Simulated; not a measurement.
Cm4+, 92 electrons, occupied as [Rn] 5f6. Method: scalar-relativistic Kohn-Sham, PBE, spin-unpolarised, spherical densities, point nucleus; computed with a radial shooting solver on a logarithmic mesh with Libxc functionals.

X-ray form factor f0, the Fourier transform of the density (f0(0) = 92):

| sin(theta)/lambda (1/angstrom) | f0 (electrons) |
|---|---|
| 0.05 | 91.161 |
| 0.1 | 88.782 |
| 0.15 | 85.230 |
| 0.2 | 80.980 |
| 0.25 | 76.481 |
| 0.3 | 72.073 |
| 0.4 | 64.203 |
| 0.5 | 57.762 |
| 0.6 | 52.421 |
| 0.8 | 43.874 |
| 1 | 37.344 |
| 1.25 | 31.081 |
| 1.5 | 26.083 |
| 2 | 18.858 |

Timing: the run behind this took 0.19 s (wall time) on one thread of Arm Neoverse V2. The host was shared with other jobs.
